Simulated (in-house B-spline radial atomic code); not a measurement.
# Cm+: [Kr] 4d10 4f14 5s2 (5p1/2)2 (5p3/2)3 5d10 5f7 6s2 6p6 6d1 7s2 (with a hole in an inner shell)

Computed with an all-electron radial atomic-structure program (B-spline basis): Dirac-Kohn-Sham PBE0, spherical fractional occupations, Fermi nucleus of rms radius 5.81532 fm.

Screening seen three ways: the hydrogenic charge with the same mean radius, Z_r = [3n² - l(l+1)]/(2<r>), the one with the same energy, Z_e = n√(-2ε), and Slater's rules. Values are occupation-weighted means over j. An effective charge above Z reflects the relativistic contraction of the inner shells.

```json
{"shell": "1s", "electrons": "2", "ε (eV)": "-128600", "<r> (bohr)": "0.01281", "Z_r": "117.10", "Z_e": "97.22", "Slater": "95.70"}
{"shell": "2s", "electrons": "2", "ε (eV)": "-24484", "<r> (bohr)": "0.0529", "Z_r": "113.43", "Z_e": "84.84", "Slater": "91.85"}
{"shell": "2p", "electrons": "6", "ε (eV)": "-20501", "<r> (bohr)": "0.04974", "Z_r": "100.51", "Z_e": "77.64", "Slater": "91.85"}
{"shell": "3s", "electrons": "2", "ε (eV)": "-6305.4", "<r> (bohr)": "0.1379", "Z_r": "97.86", "Z_e": "64.58", "Slater": "84.75"}
{"shell": "3p", "electrons": "6", "ε (eV)": "-5187.3", "<r> (bohr)": "0.1421", "Z_r": "87.97", "Z_e": "58.58", "Slater": "84.75"}
{"shell": "3d", "electrons": "10", "ε (eV)": "-4085.8", "<r> (bohr)": "0.1312", "Z_r": "80.05", "Z_e": "51.99", "Slater": "74.85"}
{"shell": "4s", "electrons": "2", "ε (eV)": "-1676", "<r> (bohr)": "0.2986", "Z_r": "80.37", "Z_e": "44.40", "Slater": "68.25"}
{"shell": "4p", "electrons": "6", "ε (eV)": "-1303.8", "<r> (bohr)": "0.3209", "Z_r": "71.67", "Z_e": "39.16", "Slater": "68.25"}
{"shell": "4d", "electrons": "10", "ε (eV)": "-894.65", "<r> (bohr)": "0.3348", "Z_r": "62.72", "Z_e": "32.44", "Slater": "56.85"}
{"shell": "4f", "electrons": "14", "ε (eV)": "-498.21", "<r> (bohr)": "0.3276", "Z_r": "54.95", "Z_e": "24.21", "Slater": "45.45"}
{"shell": "5s", "electrons": "2", "ε (eV)": "-398.95", "<r> (bohr)": "0.6134", "Z_r": "61.14", "Z_e": "27.08", "Slater": "38.70"}
{"shell": "5p", "electrons": "5", "ε (eV)": "-282.65", "<r> (bohr)": "0.6809", "Z_r": "53.60", "Z_e": "22.79", "Slater": "38.70"}
{"shell": "5d", "electrons": "10", "ε (eV)": "-141.57", "<r> (bohr)": "0.7996", "Z_r": "43.14", "Z_e": "16.13", "Slater": "25.85"}
{"shell": "6s", "electrons": "2", "ε (eV)": "-71.363", "<r> (bohr)": "1.327", "Z_r": "40.68", "Z_e": "13.74", "Slater": "13.15"}
{"shell": "6p", "electrons": "6", "ε (eV)": "-40.182", "<r> (bohr)": "1.617", "Z_r": "32.77", "Z_e": "10.31", "Slater": "13.15"}
{"shell": "5f", "electrons": "7", "ε (eV)": "-19.971", "<r> (bohr)": "1.153", "Z_r": "27.32", "Z_e": "6.06", "Slater": "16.90"}
{"shell": "7s", "electrons": "2", "ε (eV)": "-11.868", "<r> (bohr)": "3.373", "Z_r": "21.79", "Z_e": "6.54", "Slater": "4.00"}
{"shell": "6d", "electrons": "1", "ε (eV)": "-9.1466", "<r> (bohr)": "2.619", "Z_r": "19.47", "Z_e": "4.92", "Slater": "4.00"}
```

The least bound orbital is 6d5/2 at -8.827 eV, while the most diffuse is 7s1/2 (<r> = 3.373 bohr against 2.675 bohr): energy order and size order differ. The part-filled 5p shell lies below the filled 7s shell in orbital energy.

For the 1s electron the small component carries 14.1 % of the norm, the zero-frequency Breit interaction raises the level by 594 eV, self-energy by 417.6 eV, and vacuum polarisation lowers it by 111.1 eV.

Caution: exact exchange at fractional occupations of open shells leaves self-interaction of up to several eV.

Time and hardware: the run behind this needed 3.2 s (wall time) on one thread (processor not recorded).
